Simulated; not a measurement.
Reactions of `CC[SiH](O)[SiH3]`.

Program: an electronic-structure code. Geometries: PBE0-D4/def2-TZVP. ΔE: electronic, gas phase. CBS: MP2 limit from def2 TZ/QZ plus the TZ coupled-cluster correction, frozen cores. This one scheme is used for every species. DFT in def2-TZVPP. For Ga outer-core shells are correlated without core-valence functions, which leaves a few kJ/mol of doubt a bond. Scalar relativity is left out up to krypton. Each species was taken in one conformer, which may not be the lowest.

```json
{"reaction": "`CC[SiH](O)[SiH3]` → `CC[Si]O` + SiH₄", "ωB97M-V (eV)": "1.68", "r2SCAN-D4 (eV)": "1.96", "ωB97X-V (eV)": "1.90", "B2PLYP (eV)": "1.69", "CCSD(T)/CBS(def2) (eV)": "1.81"}
{"reaction": "`CC[SiH](O)[SiH3]` + H₂O → `OC[SiH](O)[SiH3]` + CH₄", "ωB97M-V (eV)": "0.55", "r2SCAN-D4 (eV)": "0.51", "ωB97X-V (eV)": "0.53", "B2PLYP (eV)": "0.53", "CCSD(T)/CBS(def2) (eV)": "0.64"}
{"reaction": "`CC[SiH](O)[SiH3]` + `O[Si@H](F)N[Si@H](O)Cl` → `CC[SiH](F)[SiH3]` + `O[SiH](O)N[SiH](O)Cl`", "ωB97M-V (eV)": "-0.01", "r2SCAN-D4 (eV)": "-0.02", "ωB97X-V (eV)": "-0.01", "B2PLYP (eV)": "-0.01", "CCSD(T)/CBS(def2) (eV)": "0.00"}
{"reaction": "`CC[SiH](O)[SiH3]` → `CO[SiH](C)[SiH3]`", "ωB97M-V (eV)": "0.42", "r2SCAN-D4 (eV)": "0.41", "ωB97X-V (eV)": "0.40", "B2PLYP (eV)": "0.40", "CCSD(T)/CBS(def2) (eV)": "0.46"}
{"reaction": "`CC[SiH](O)[SiH3]` + `OBCl` → `CCOBCl` + `O[SiH2][SiH3]`", "ωB97M-V (eV)": "0.81", "r2SCAN-D4 (eV)": "0.80", "ωB97X-V (eV)": "0.75", "B2PLYP (eV)": "0.75", "CCSD(T)/CBS(def2) (eV)": "0.82"}
{"reaction": "`CC[SiH](O)[SiH3]` → `C[SiH](C)O[SiH3]`", "ωB97M-V (eV)": "-1.82", "r2SCAN-D4 (eV)": "-1.76", "ωB97X-V (eV)": "-1.74", "B2PLYP (eV)": "-1.83", "CCSD(T)/CBS(def2) (eV)": "-1.79"}
{"reaction": "`CC[SiH](O)[SiH3]` + H–F → `CC[SiH](O)F` + SiH₄", "ωB97M-V (eV)": "-1.81", "r2SCAN-D4 (eV)": "-1.74", "ωB97X-V (eV)": "-1.75", "B2PLYP (eV)": "-1.84", "CCSD(T)/CBS(def2) (eV)": "-1.71"}
{"reaction": "`CC[SiH](O)[SiH3]` + `[NH2][Ga]([Cl])[Cl]` → `CC[SiH](N)[SiH3]` + `[OH][Ga]([Cl])[Cl]`", "ωB97M-V (eV)": "0.33", "r2SCAN-D4 (eV)": "0.30", "ωB97X-V (eV)": "0.33", "B2PLYP (eV)": "0.32", "CCSD(T)/CBS(def2) (eV)": "0.36"}
{"reaction": "`CC[SiH](O)[SiH3]` + `CC(=N)O` → `C/N=C(\\C)O` + `C[SiH](O)[SiH3]`", "ωB97M-V (eV)": "0.23", "r2SCAN-D4 (eV)": "0.20", "ωB97X-V (eV)": "0.21", "B2PLYP (eV)": "0.21", "CCSD(T)/CBS(def2) (eV)": "0.24"}
{"reaction": "`CC[SiH](O)[SiH3]` → `CC[SiH3]` + `O[SiH]`", "ωB97M-V (eV)": "1.79", "r2SCAN-D4 (eV)": "2.09", "ωB97X-V (eV)": "2.00", "B2PLYP (eV)": "1.79", "CCSD(T)/CBS(def2) (eV)": "1.90"}
```

Largest T1 diagnostic: 0.016, for `O[SiH]`.

Wall-clock times of runs on species here (2 to 16 atoms): PBE0-D4/def2-TZVPP single point (24 runs), 0.15 to 8.5 s each on 2 to 4 threads, plus one NVIDIA H100 GPU for 6 of the runs; B97M-V/def2-TZVPP single point (18 runs), 0.45 to 17 s each on 2 to 4 threads, plus one NVIDIA H100 GPU for one of the runs; CCSD(T)/def2-TZVPP single point (24 runs), 0.25 s to 8 min each on 2 to 4 threads, plus one NVIDIA H100 GPU for 7 of the runs; PBE0-D4/def2-TZVP vibrational analysis (18 runs), 0.8 s to 4.4 min each on 2 to 4 threads, plus one NVIDIA H100 GPU for one of the runs. They ran on various AMD EPYC, Arm Neoverse and Intel Xeon processors (where recorded). Some hosts and some GPUs were shared with other jobs. The program was a development build.
